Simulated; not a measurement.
Species: the thulium ion Tm3+. Configuration: [Xe] 4f12 (the NIST ground configuration).

Method: scalar-relativistic Kohn-Sham, r2SCAN, spin-polarised, spherical densities, finite nucleus; open shells are filled with parallel spins first (spin-orbit coupling, left out, can overturn this in heavy ions); meta-GGA in the generalised Kohn-Sham scheme; Fermi nuclear charge, rms radius 5.2256 fm; computed with a radial shooting solver on a logarithmic mesh with Libxc functionals.

Energy parts (hartree):
part                       energy
total                 -13565.8096
kinetic                14743.1631
electron-nucleus      -33261.8271
Hartree                 5237.4902
exchange-correlation    -284.6358

Orbitals (lengths in bohr, moments of r in powers of bohr; r(90%) holds 90 % of the orbital's charge):
| orbital | occ. | eigenvalue (hartree) | <r> | r(90%) | <1/r> |
|---|---|---|---|---|---|
| 1s up | 1 | -2182.627 | 0.02001 | 0.0363 | 79.07 |
| 1s down | 1 | -2182.627 | 0.02001 | 0.0363 | 79.07 |
| 2s up | 1 | -370.1385 | 0.08486 | 0.131 | 18.44 |
| 2s down | 1 | -370.1383 | 0.08486 | 0.131 | 18.44 |
| 2p up | 3 | -326.8423 | 0.07542 | 0.123 | 16.97 |
| 2p down | 3 | -326.8419 | 0.07542 | 0.123 | 16.97 |
| 3s up | 1 | -84.50758 | 0.2207 | 0.324 | 6.816 |
| 3s down | 1 | -84.46322 | 0.2206 | 0.323 | 6.818 |
| 3p up | 3 | -71.33161 | 0.2201 | 0.329 | 6.349 |
| 3p down | 3 | -71.28719 | 0.2201 | 0.329 | 6.352 |
| 3d up | 5 | -55.04299 | 0.2000 | 0.311 | 6.007 |
| 3d down | 5 | -55.00897 | 0.1999 | 0.311 | 6.009 |
| 4s up | 1 | -17.85967 | 0.4977 | 0.714 | 2.870 |
| 4s down | 1 | -17.76848 | 0.4977 | 0.714 | 2.869 |
| 4p up | 3 | -13.50593 | 0.5278 | 0.767 | 2.625 |
| 4p down | 3 | -13.41569 | 0.5279 | 0.767 | 2.624 |
| 4d up | 5 | -7.69659 | 0.5701 | 0.856 | 2.322 |
| 4d down | 5 | -7.60689 | 0.5706 | 0.857 | 2.320 |
| 4f up | 7 | -1.34643 | 0.7414 | 1.27 | 1.759 |
| 4f down | 5 | -1.26551 | 0.7532 | 1.29 | 1.743 |
| 5s up | 1 | -3.15610 | 1.207 | 1.74 | 1.097 |
| 5s down | 1 | -3.11774 | 1.215 | 1.75 | 1.089 |
| 5p up | 3 | -2.11300 | 1.402 | 2.04 | 0.9284 |
| 5p down | 3 | -2.08751 | 1.412 | 2.06 | 0.9200 |

The highest occupied level is 4f down at -34.436 eV. Spin moment in Bohr magnetons: 2.

Run time: the run behind this needed 0.23 s (wall time) on one thread (processor not recorded).
